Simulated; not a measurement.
Reactions of H₅OSbSi (`[SiH3][O][SbH2]`).

Gas-phase electronic energies from the program, PBE0-D4/def2-TZVP geometries. CCSD(T)/CBS is the MP2 limit (def2-TZVPP, def2-QZVPP) plus CCSD(T) − MP2 in def2-TZVPP, frozen cores. This one scheme is used for every species. def2 core potentials past Kr. For Ge, Sb outer-core shells are correlated without core-valence functions, which leaves a few kJ/mol of doubt a bond. Scalar relativity is left out up to krypton. Each species was taken in one conformer, which may not be the lowest.

Task: Order these by ΔE at CCSD(T)/CBS, lowest first. (An estimate is asked.)
A. `[SiH3][O][SbH2]` + `[OH][GeH]([OH])[OH]` → `[OH][GeH]([OH])[O][SiH3]` + `[OH][SbH2]`
B. `[SiH3][O][SbH2]` + `NC=O` → `O=C[NH][SbH2]` + silanol
C. `[SiH3][O][SbH2]` + H₂ → stibine + silanol
D. `[SiH3][O][SbH2]` + `N=[C]1[CH2][GeH2]1` → `[SiH3]/N=[C]1/[CH2][GeH2]1` + `[OH][SbH2]`
E. `[SiH3][O][SbH2]` + CH₄ → `[CH3][SbH2]` + silanol

Result: C (-10.3 kJ/mol), A (-2.0 kJ/mol), B (+7.3 kJ/mol), E (+36.9 kJ/mol), D (+47.0 kJ/mol).

Largest T1 diagnostic: 0.017, for `O=C[NH][SbH2]`.

Wall-clock times of runs on species here: PBE0-D4/def2-TZVP vibrational analysis (11 runs), 0.15 s to 2.4 min each. They ran on 2 to 4 threads of various AMD EPYC and Arm Neoverse processors (where recorded). Some shared hosts; development build.
